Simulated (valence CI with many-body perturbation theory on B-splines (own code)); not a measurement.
**Rn IV: electric-dipole lines**

Level of theory: relativistic CI+MBPT: five valence electrons over a frozen Dirac-Fock core [Xe] 4f14 5d10, radial functions for each j: 11 s, 11 p, 10 d, 8 f, 5 g, 2 h, with the one-electron correlation potential Σ1, the two-electron term Σ2, the three-electron term Σ3, Breit, model QED; selected CI, second order for the rest, scaled by the run's own slope (own B-spline code, finite nucleus).

No measured spectrum was set against this ion. As an estimate, levels hold to about 250 cm⁻¹ or 0.2 % of their energy and the worst to 1 %, as in measured heavy ions of charge 2 to 7; those with d or f electrons hold less well. Among the levels kept, up to 2600 cm⁻¹ of a level comes from second order outside the variational space, and about a tenth of that is noise between levels of different J, which matters for small intervals.

Lines 301 to 350 of 597 in falling wavelength, among levels below 262462 cm⁻¹, chosen from the strongest by gf and those to the six lowest levels. Wavelengths and rates use the calculated energies, so an error of 300 cm⁻¹ moves a line at 2350 Å by 0.71 % and its rate by three times that or more. Electric multipoles are in the length gauge, E1 and E2 with the static RPA response of the core. Weak lines are less certain than strong ones. Lines between different terms over intervals too small for the method are left out, as are lines whose strength nearly cancels. Where a level lies close to another of its J and parity, the split of strength between their lines is uncertain. The highest levels of a list are the least certain.

Levels are named by their leading jj configuration (3d3/2^4 stands for four electrons in 3d with j = 3/2), which in mixed levels can hold well under half, so a name can repeat and another be missing. Letters in brackets count levels of one name in rising energy.

| λ vac (Å) | Upper | Lower | A (s⁻¹) | S (a.u.) with core polarisation | S without |
| --- | --- | --- | --- | --- | --- |
| 2350 | (6s^2 6p1/2 6p3/2 8s) J=5/2 | (5f5/2 6s^2 6p1/2 6p3/2) J=7/2 [b] | 5.36e+07 | 2.06e+00 | 2.03e+00 |
| 2349 | (6s^2 6p1/2 6p3/2 8s) J=5/2 | (6s^2 6p1/2 6p3/2 7p3/2) J=3/2 [a] | 8.11e+07 | 3.12e+00 | 3.12e+00 |
| 2345 | (6s^2 6p1/2 6p3/2 8s) J=3/2 [b] | (6s^2 6p1/2 6p3/2 7p3/2) J=1/2 [a] | 1.17e+08 | 2.99e+00 | 3.08e+00 |
| 2334 | (6s^2 6p1/2 6p3/2 7d5/2) J=5/2 [a] | (6s^2 6p1/2 6p3/2 7p3/2) J=5/2 [a] | 4.08e+07 | 1.54e+00 | 1.59e+00 |
| 2332 | (6s^2 6p1/2 6p3/2 7d3/2) J=3/2 [b] | (5f7/2 6s^2 6p1/2 6p3/2) J=3/2 | 7.08e+07 | 1.77e+00 | 1.75e+00 |
| 2330 | (5f7/2 6s^2 6p3/2^2) J=7/2 [a] | (6s^2 6p3/2^2 6d5/2) J=9/2 | 5.40e+07 | 2.70e+00 | 2.73e+00 |
| 2328 | (6s^2 6p1/2 6p3/2 7d5/2) J=5/2 [b] | (6s^2 6p1/2 6p3/2 7p3/2) J=7/2 | 4.26e+07 | 1.59e+00 | 1.58e+00 |
| 2319 | (6s^2 6p3/2^2 7p3/2) J=3/2 [b] | (6s^2 6p3/2^2 6d5/2) J=5/2 [a] | 1.19e+08 | 2.93e+00 | 2.92e+00 |
| 2313 | (6s^2 6p1/2 6p3/2 8s) J=3/2 [b] | (6s^2 6p1/2 6p3/2 7p3/2) J=3/2 [a] | 6.59e+07 | 1.61e+00 | 1.65e+00 |
| 2310 | (6s^2 6p1/2 6p3/2 7p3/2) J=5/2 [b] | (6s^2 6p1/2 6p3/2 7s) J=5/2 [a] | 2.02e+08 | 7.39e+00 | 7.59e+00 |
| 2307 | (6s^2 6p1/2 6p3/2 7p3/2) J=5/2 [a] | (6s^2 6p1/2 6p3/2 6d3/2) J=7/2 | 7.60e+07 | 2.76e+00 | 2.80e+00 |
| 2302 | (6s^2 6p1/2 6p3/2 7p1/2) J=5/2 | (6s^2 6p1/2 6p3/2 6d3/2) J=5/2 | 7.63e+07 | 2.76e+00 | 2.74e+00 |
| 2299 | (6s^2 6p1/2 6p3/2 7d5/2) J=7/2 [b] | (6s^2 6p1/2 6p3/2 7p3/2) J=7/2 | 6.58e+07 | 3.16e+00 | 3.23e+00 |
| 2294 | (6s^2 6p1/2 6p3/2 8s) J=5/2 | (6s^2 6p1/2 6p3/2 7p3/2) J=5/2 [a] | 4.40e+07 | 1.57e+00 | 1.59e+00 |
| 2288 | (6s^2 6p1/2 6p3/2 7d5/2) J=3/2 [a] | (5f5/2 6s^2 6p1/2 6p3/2) J=1/2 | 1.26e+08 | 2.98e+00 | 3.02e+00 |
| 2285 | (6s^2 6p1/2 6p3/2 7p3/2) J=5/2 [b] | (6s^2 6p1/2 6p3/2 7s) J=3/2 [b] | 2.14e+08 | 7.57e+00 | 7.95e+00 |
| 2285 | (6s^2 6p1/2 6p3/2 7d5/2) J=3/2 [b] | (6s^2 6p1/2 6p3/2 7p3/2) J=3/2 [b] | 2.73e+08 | 6.43e+00 | 6.53e+00 |
| 2284 | (6s^2 6p1/2^2 9d3/2) J=3/2 | (6s^2 6p1/2^2 8p1/2) J=1/2 | 9.68e+07 | 2.28e+00 | 2.31e+00 |
| 2284 | (6s^2 6p1/2 6p3/2 7d5/2) J=5/2 [a] | (6s^2 6p1/2 6p3/2 7p1/2) J=3/2 [c] | 5.53e+07 | 1.95e+00 | 1.96e+00 |
| 2264 | (6s^2 6p3/2^2 7p3/2) J=1/2 | (6s^2 6p3/2^2 6d5/2) J=1/2 | 2.00e+08 | 2.29e+00 | 2.26e+00 |
| 2250 | (6s^2 6p1/2 6p3/2 8s) J=3/2 [b] | (5f5/2 6s^2 6p1/2 6p3/2) J=1/2 | 6.80e+07 | 1.53e+00 | 1.56e+00 |
| 2225 | (5f7/2 6s^2 6p1/2 6p3/2) J=3/2 | (6s^2 6p1/2 6p3/2 7s) J=1/2 | 1.99e+08 | 4.32e+00 | 4.59e+00 |
| 2219 | (5f5/2 6s^2 6p1/2 6p3/2) J=5/2 [a] | (6s 6p1/2^2 6p3/2^2) J=3/2 | 7.60e+07 | 2.46e+00 | 2.78e+00 |
| 2209 | (6s^2 6p1/2^2 7p3/2) J=3/2 | (6s^2 6p1/2^2 6d5/2) J=5/2 [a] | 2.79e+08 | 5.94e+00 | 5.89e+00 |
| 2208 | (6s^2 6p1/2 6p3/2 7p3/2) J=7/2 | (6s^2 6p1/2 6p3/2 6d5/2) J=9/2 | 3.72e+08 | 1.58e+01 | 1.56e+01 |
| 2203 | (6s^2 6p1/2 6p3/2 7d5/2) J=7/2 [a] | (5f5/2 6s^2 6p1/2 6p3/2) J=5/2 [b] | 8.45e+07 | 3.57e+00 | 3.62e+00 |
| 2200 | (6s^2 6p1/2 6p3/2 7d5/2) J=5/2 [a] | (6s^2 6p1/2 6p3/2 7p1/2) J=3/2 [b] | 2.77e+08 | 8.73e+00 | 8.85e+00 |
| 2195 | (6s^2 6p1/2 6p3/2 7d5/2) J=7/2 [b] | (5f7/2 6s^2 6p1/2 6p3/2) J=5/2 [b] | 4.74e+07 | 1.98e+00 | 1.97e+00 |
| 2191 | (6s^2 6p1/2 6p3/2 7p3/2) J=5/2 [a] | (6s^2 6p1/2 6p3/2 6d5/2) J=7/2 [a] | 3.56e+08 | 1.11e+01 | 1.10e+01 |
| 2188 | (6s^2 6p3/2^2 7p3/2) J=7/2 | (6s^2 6p3/2^2 6d5/2) J=9/2 | 3.59e+08 | 1.49e+01 | 1.46e+01 |
| 2181 | (6s^2 6p1/2 6p3/2 7d3/2) J=5/2 [b] | (5f5/2 6s^2 6p1/2 6p3/2) J=7/2 [b] | 7.94e+07 | 2.44e+00 | 2.35e+00 |
| 2180 | (6s^2 6p1/2 6p3/2 7d3/2) J=5/2 [b] | (6s^2 6p1/2 6p3/2 7p3/2) J=3/2 [a] | 1.71e+08 | 5.26e+00 | 5.33e+00 |
| 2172 | (6s^2 6p1/2 6p3/2 7d5/2) J=9/2 | (5f5/2 6s^2 6p1/2 6p3/2) J=7/2 [b] | 1.32e+08 | 6.70e+00 | 6.78e+00 |
| 2168 | (6s^2 6p3/2^2 7p3/2) J=3/2 [a] | (6s^2 6p3/2^2 7s) J=3/2 | 1.17e+08 | 2.35e+00 | 2.50e+00 |
| 2167 | (6s^2 6p1/2 6p3/2 7d5/2) J=3/2 [a] | (6s^2 6p1/2 6p3/2 7p1/2) J=3/2 [b] | 1.03e+08 | 2.06e+00 | 2.07e+00 |
| 2161 | (6s^2 6p1/2 6p3/2 7d5/2) J=3/2 [b] | (5f7/2 6s^2 6p1/2 6p3/2) J=5/2 [b] | 1.03e+08 | 2.05e+00 | 1.96e+00 |
| 2145 | (5f7/2 6s^2 6p1/2 6p3/2) J=3/2 | (6s^2 6p1/2 6p3/2 6d5/2) J=5/2 [a] | 9.52e+07 | 1.86e+00 | 1.81e+00 |
| 2127 | (6s^2 6p3/2^2 7p3/2) J=5/2 | (6s^2 6p3/2^2 6d5/2) J=7/2 | 3.70e+08 | 1.05e+01 | 1.04e+01 |
| 2122 | (6s^2 6p1/2 6p3/2 8s) J=3/2 [a] | (6s^2 6p1/2 6p3/2 7p1/2) J=3/2 [a] | 1.56e+08 | 2.94e+00 | 2.89e+00 |
| 2110 | (6s^2 6p3/2^2 7p3/2) J=7/2 | (6s^2 6p3/2^2 6d5/2) J=7/2 | 1.11e+08 | 4.12e+00 | 4.14e+00 |
| 2101 | (6s^2 6p1/2 6p3/2 7d5/2) J=7/2 [b] | (5f7/2 6s^2 6p1/2 6p3/2) J=9/2 [b] | 8.16e+07 | 2.99e+00 | 2.80e+00 |
| 2090 | (6s^2 6p1/2 6p3/2 7d3/2) J=5/2 [b] | (6s^2 6p1/2 6p3/2 7p1/2) J=3/2 [c] | 1.95e+08 | 5.27e+00 | 5.29e+00 |
| 2086 | (6s^2 6p1/2^2 8s) J=1/2 | (6s^2 6p1/2^2 7p1/2) J=1/2 | 3.31e+08 | 2.97e+00 | 2.91e+00 |
| 2085 | (5f5/2 6s^2 6p3/2^2) J=7/2 | (6s 6p1/2 6p3/2^3) J=5/2 | 6.63e+07 | 2.37e+00 | 2.70e+00 |
| 2064 | (6s^2 6p1/2^2 7p3/2) J=3/2 | (6s^2 6p1/2^2 6d3/2) J=3/2 | 6.13e+07 | 1.06e+00 | 1.05e+00 |
| 2061 | (6s^2 6p1/2 6p3/2 7d3/2) J=3/2 [b] | (6s^2 6p1/2 6p3/2 7p1/2) J=3/2 [c] | 1.40e+08 | 2.42e+00 | 2.55e+00 |
| 2060 | (6s^2 6p1/2 6p3/2 7d5/2) J=3/2 [a] | (6s^2 6p1/2 6p3/2 7p1/2) J=5/2 | 1.25e+08 | 2.15e+00 | 2.11e+00 |
| 2057 | (6s^2 6p1/2 6p3/2 8s) J=5/2 | (6s^2 6p1/2 6p3/2 7p1/2) J=5/2 | 2.50e+08 | 6.43e+00 | 6.36e+00 |
| 2046 | (6s^2 6p1/2 6p3/2 7p3/2) J=7/2 | (6s^2 6p1/2 6p3/2 6d3/2) J=7/2 | 1.32e+08 | 4.45e+00 | 4.47e+00 |
| 2043 | (6s^2 6p1/2 6p3/2 8s) J=3/2 [a] | (6s^2 6p1/2 6p3/2 7p1/2) J=1/2 | 1.27e+08 | 2.14e+00 | 2.10e+00 |

Timing: the calculation behind this took 11 min of wall time on one thread of Intel Xeon at 2.3 GHz. The host was shared with other jobs.
